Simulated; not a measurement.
A barrier at the coupled-cluster level

Start structure (BHOF₂, singlet), relaxed at PBE0-D4/def2-TZVP:

```
atom    x (Å)    y (Å)    z (Å)
  B1   0.1442  -0.0598   0.3506
  F2   0.7762  -1.1860   0.0434
  O3  -0.5730   0.6306  -0.5545
  H4  -0.5771   0.2284  -1.4262
  F5   0.2298   0.3867   1.5867
```

The step: BHOF₂ ([OH][B]([F])[F]) → BOF + HF; bonds formed: F2–H4; bonds broken: B1–F2, O3–H4. Program: an electronic-structure code. Basis: def2-TZVPP and def2-QZVPP. Cores are frozen in the correlated methods. Extrapolation: Hartree–Fock as exp(−7.88 √X), correlation as X^−2.97. Energies below are by CCSD(T) at an estimated basis limit (MP2 extrapolated from triple and quadruple zeta, plus CCSD(T) − MP2 in triple zeta).

Problem. What are the electronic barrier and the energy of the step, from the start structure to the end structure? (Judge from chemistry; the value comes from the calculation.)

Solution. By the calculation: Barrier 2.888 eV; step energy 2.260 eV (uphill); reverse barrier, their difference, 0.628 eV. Barrier and step energy count from the start structure, the reverse barrier from the end structure.

The saddle point: One imaginary mode of 805i cm⁻¹.
```
 pair  start (Å)  saddle (Å)  end (Å)
F2–H4       2.45        1.05     0.93
B1–F2       1.33        1.72     3.83
O3–H4       0.96        1.46     1.73
```

Zero-point energy (harmonic, PBE0-D4): ZPE is 0.676 eV at the start and 0.528 eV at the saddle, so the barrier goes from 2.888 to 2.740 eV.

First-order rate constant out of the start structure at 298 K by transition-state theory, with harmonic vibrational free energies alone and no tunnelling: ΔA‡ = 2.739 eV, so k = (kB T/h) exp(−ΔA‡/kB T) ≈ 10^-33 s⁻¹ (an order of magnitude at best: rotation, the number of equivalent paths and anharmonicity are left out).

No T1 diagnostic of these runs exceeds 0.016.

Labels in which every atom is bracketed show which atoms are joined, not bond orders.

For scale, one of the runs: CCSD(T)/def2-TZVPP, 138 basis functions, launched by `dft run in.yaml --threads 2 --pin off --events-out ev --progress --plain --max-ram 4352MiB`. Hardware: 2 CPU threads of an Intel Xeon Platinum 8259CL, shared host. Wall time 23 s; peak host memory 0.87 GiB.
